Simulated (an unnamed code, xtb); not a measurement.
One start relaxed at several levels (xtb for GFN2-xTB, else the unnamed code in def2-TZVP with def2 ECPs; the unnamed code runs restricted): [TaBr4]+ (intended: SMILES [Br][Ta+]([Br])([Br])[Br]), every atom displaced at random, sigma 0.10 A.

```xyz
5

Ta     0.0593     0.1532    -0.0176
Br     0.1374     0.4466    -2.3037
Br     0.3725     1.9175     1.2982
Br    -2.1725    -0.9524     0.4908
Br     1.6034    -1.5650     0.5323
```
Charge +1, spin multiplicity 1.

Bonds are judged by distance (1.2 times the sum of covalent radii, 1.32 for bridging hydrogen, 1.5 where pieces are held stiffly; atoms across a flat four-ring of two O, N, S or halogen bridges, and doubly bridged s-block atoms, are not joined).

```
level     first stationary point  lowering from it (kcal/mol)  final structure  point group  Br–Ta bonds (Å)  lowest mode (cm⁻¹)  rough cost (core-s, shared machine)
--------  ----------------------  ---------------------------  ---------------  -----------  ---------------  ------------------  -----------------------------------
GFN2-xTB                 minimum                          0.0       same bonds           Td            2.382                  66                                    -
PBE                      minimum                          0.0       same bonds           Td            2.377                  75                                  400
PBE0                     minimum                          0.0       same bonds           Td            2.359                  78                                  900
```

Spin–orbit coupling is left out, which matters for heavy atoms.
